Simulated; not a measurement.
All-electron atom: Bh9+ in [Hg] 5f14 6p4 (not the ground configuration). All-electron calculation, non-relativistic Kohn-Sham, PBE, spin-polarised, spherical densities, point nucleus; open shells are filled with parallel spins first (spin-orbit coupling, left out, can overturn this in heavy ions); relativity is left out, which matters for an element this heavy. Program: a radial shooting solver on a logarithmic mesh with Libxc functionals.

Normalised radial functions P(r) = r R(r), r in bohr:

```
   r/bohr * 5d down, o 6s down, + 6p down (the largest magnitude, 1.4, reaches the edge; | marks zero, & curves that meet)
0.0007237                             &o
0.0009653                             &o
 0.001287                             &o
 0.001717                             &o
  0.00229                             & o
 0.003055                             & o
 0.004074                             & o
 0.005434                             *+ o
 0.007247                             *+ o
 0.009666                             * +o
  0.01289                             |*&
   0.0172                             o* +
  0.02293                           o | * +
  0.03059                         o   |   &
   0.0408                         o   |  +   *
  0.05398                          o  +         *
    0.072                          +  | o         *
  0.09603                       +     |     o  *
   0.1281                         +   |*   o
   0.1708                  *        o |  +
   0.2278            *        o       |       +
   0.3039                     *   o   |  +
   0.4053                     +       |       o   *
   0.5406                  +          |          o               *
    0.721                           o +                         *
   0.9616           o                 |             * +
    1.283        o                    |    *               +
    1.711                 o           |*            +
    2.282                         o   *    +
    3.043                            o*+
    4.059                             &
```

5d down: eigenvalue -335.47 eV, 2 radial nodes at r = 0.131, 0.342 bohr, <r> = 0.652 bohr, 90 % of the charge inside 0.939 bohr. 6s down: eigenvalue -175.29 eV, 5 radial nodes at r = 0.0178, 0.0654, 0.158, 0.334, 0.693 bohr, <r> = 1.23 bohr, 90 % of the charge inside 1.71 bohr. 6p down: eigenvalue -151.39 eV, 4 radial nodes at r = 0.0556, 0.151, 0.333, 0.716 bohr, <r> = 1.31 bohr, 90 % of the charge inside 1.84 bohr.

Run time: the run behind this needed 0.53 s of wall time on one thread (processor not recorded).
